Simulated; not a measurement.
The same path of CH2FOSi (6 atoms, charge 0, multiplicity 2) was run twice with different band settings. Lost on the way: Si3–H6. Made: O1–H6.

Method: UKS CAM-B3LYP-D4/cc-pVDZ.

Relaxed end points:

```xyz
6
Properties=species:S:1:pos:R:3
O -0.080 1.186 -1.461
C -0.572 0.398 -0.691
Si 0.265 -0.131 0.957
F 1.872 0.203 0.905
H -1.586 -0.048 -0.884
H 0.102 -1.607 1.173
```

```xyz
6
Properties=species:S:1:pos:R:3
O 0.116 -0.440 -1.094
C -0.672 0.229 -0.258
Si -0.112 0.577 1.491
F 1.359 -0.232 1.178
H -1.620 0.512 -0.734
H 0.930 -0.647 -0.583
```

Common settings: movable images 7; climbing image yes; optimiser quadratic models (default); start path through a guess of the saddle point; force threshold 0.05 eV/Å; iteration limit 60; end points relaxed.

| run | spring |
| --- | --- |
| 1 | 5.0 eV/Å² |
| 2 | 0.1 eV/Å² |

Task: What does each run give, and how far can it be trusted?

Result: Run 1: converged after 19 iterations, highest image 2.494 eV above the first end. The profile has 2 maxima (images 3, 5) with wells between them (image 4): this band takes more than one step, which may be the mechanism or a detour left from its start path. Neighbouring images differ by up to 1.5 eV, so the band resolves the path poorly. A vibrational analysis at the climbing image gives one clearly imaginary mode, 1936i cm⁻¹: a first-order saddle point.
Run 2: converged after 19 iterations, highest image 2.494 eV above the first end. The profile has 2 maxima (images 3, 6) with wells between them (image 4): this band takes more than one step, which may be the mechanism or a detour left from its start path. Neighbouring images differ by up to 1.9 eV, so the band resolves the path poorly. Another band between the same ends (7 images) ends at a top of the same energy, where a vibrational analysis finds 1 clearly imaginary mode.

Wall-clock times: CAM-B3LYP-D4/cc-pVDZ relaxation (2 runs, 6 atoms), 23 to 37 s each; CAM-B3LYP-D4/cc-pVDZ vibrational analysis, 43 s; CAM-B3LYP-D4/cc-pVDZ path search (2 runs, 6 atoms), 4.2 to 4.3 min each. They ran on 2 threads of Arm Neoverse V2. Launch command: `dft run input.yaml --threads 2 --pin off --max-ram 3072MiB --backend cpu --events-out ev --progress --plain --runs-dir out`. This isn't a like-for-like benchmark. The hosts were shared, and the program was a development build.
